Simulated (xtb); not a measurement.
C6H11N2, charge -1, singlet, geometry from GFN2-xTB (a state made from the parent by changing its charge); xtb with GFN2-xTB.

Input for xtb:
```
$ xtb mol.xyz --gfn 2 --chrg -1 --acc 1000 --json

# file mol.xyz
19

C     -1.35478424    -0.32057441     1.63004056
C     -1.07756315    -0.22688917     0.11633367
C     -2.01169093    -1.20509723    -0.61434423
C     -1.37743007     1.20367267    -0.36193770
N      0.27566245    -0.61836612    -0.22694756
C      1.29040269    -0.01790131     0.29349956
C      2.59037517     0.04531759    -0.42718374
N      2.96944616     1.18744988    -0.66190595
H     -2.39584031    -0.07969580     1.84936242
H     -1.14255768    -1.32918864     1.98126033
H     -0.71528809     0.37192070     2.17295069
H     -3.05868894    -0.95837036    -0.43372325
H     -1.82053476    -2.21981762    -0.27263143
H     -1.81322385    -1.16447791    -1.68221941
H     -0.68583867     1.90072135     0.10630165
H     -2.40023133     1.49568559    -0.11697651
H     -1.23572690     1.26484727    -1.43900997
H      1.17516755     0.79407832     1.03532982
H      3.02114578    -0.93045796    -0.79711868
```

What the program printed (banner, timings and long lists left out):

```
   ID    Z sym.   atoms
    1    6 C      1-4, 6, 7
    2    7 N      5, 8
    3    1 H      9-19

           -------------------------------------------------
          |                Calculation Setup                |
           -------------------------------------------------

           -------------------------------------------------
          |                 G F N 2 - x T B                 |
           -------------------------------------------------

          ...................................................
          :                      SETUP                      :
          :.................................................:
          :  # basis functions                  43          :
          :  # atomic orbitals                  43          :
          :  # shells                           27          :
          :  # electrons                        46          :
          :  max. iterations                   250          :
          :  Hamiltonian                  GFN2-xTB          :
          :  restarted?                      false          :
          :  GBSA solvation                  false          :
          :  PC potential                    false          :
          :  electronic temp.          300.0000000     K    :
          :  accuracy                 1000.0000000          :
          :  -> integral cutoff          0.2000000E+02      :
          :  -> integral neglect         0.1000000E-04      :
          :  -> SCF convergence          0.1000000E-02 Eh   :
          :  -> wf. convergence          0.1000000E+00 e    :
          :  Broyden damping             0.4000000          :
          :  net charge                         -1          :
          :  unpaired electrons                  0          :
          ...................................................

 iter      E             dE          RMSdq      gap      omega  full diag
   1    -24.6681731 -0.246682E+02  0.349E+00    2.18       0.0  T
   2    -24.7008819 -0.327088E-01  0.232E+00    1.19       1.0  T
   3    -24.7004671  0.414789E-03  0.187E+00    2.10       1.0  T
   4    -24.7347750 -0.343078E-01  0.591E-01    1.35       1.0  T
   5    -24.7364815 -0.170654E-02  0.282E-01    1.33       1.0  T
   6    -24.7371064 -0.624926E-03  0.738E-02    1.30       1.0  T
   7    -24.7370448  0.616125E-04  0.725E-02    1.33       1.0  T

   *** convergence criteria satisfied after 7 iterations ***

         :::::::::::::::::::::::::::::::::::::::::::::::::::::
[...]
         :: total energy             -24.394437333561 Eh    ::
[...]
     #   Z sym  total        # sym  WBO       # sym  WBO       # sym  WBO
 ---------------------------------------------------------------------------
     1   6 C    3.996 --    10 H    0.988     9 H    0.987    11 H    0.984
                             2 C    0.977
     2   6 C    3.986 --     5 N    1.009     3 C    0.988     4 C    0.980
                             1 C    0.977
     3   6 C    3.996 --     2 C    0.988    13 H    0.988    12 H    0.988
                            14 H    0.987
     4   6 C    3.997 --    17 H    0.988    16 H    0.986    15 H    0.984
                             2 C    0.980
     5   7 N    2.993 --     6 C    1.677     2 C    1.009     8 N    0.199
     6   6 C    3.890 --     5 N    1.677     7 C    0.963    18 H    0.937
                             8 N    0.254
     7   6 C    3.971 --     8 N    2.073     6 C    0.963    19 H    0.903
     8   7 N    2.612 --     7 C    2.073     6 C    0.254     5 N    0.199
     9   1 H    1.000 --     1 C    0.987
    10   1 H    1.000 --     1 C    0.988
    11   1 H    1.000 --     1 C    0.984
    12   1 H    0.999 --     3 C    0.988
    13   1 H    0.999 --     3 C    0.988
    14   1 H    0.999 --     3 C    0.987
    15   1 H    0.999 --     4 C    0.984
    16   1 H    0.999 --     4 C    0.986
    17   1 H    0.999 --     4 C    0.988
    18   1 H    0.996 --     6 C    0.937
    19   1 H    0.986 --     7 C    0.903
 ---------------------------------------------------------------------------

Topologies differ in total number of bonds
Writing topology from bond orders to xtbtopo.mol

molecular dipole:
                 x           y           z       tot (Debye)
 q only:       -3.293      -0.728       0.761
   full:       -3.649      -0.794       1.076       9.877
molecular quadrupole (traceless):
                xx          xy          yy          xz          yz          zz
 q only:      -18.250      -8.709       7.412       7.204       1.501      10.838
  q+dip:      -19.046     -12.250       7.080       7.632       2.655      11.966
   full:      -18.948     -12.377       6.403       8.156       2.036      12.545

           -------------------------------------------------
          | TOTAL ENERGY              -24.394437333561 Eh   |
          | GRADIENT NORM               0.003017854188 Eh/α |
          | HOMO-LUMO GAP               1.334721840305 eV   |
           -------------------------------------------------

normal termination of xtb
```
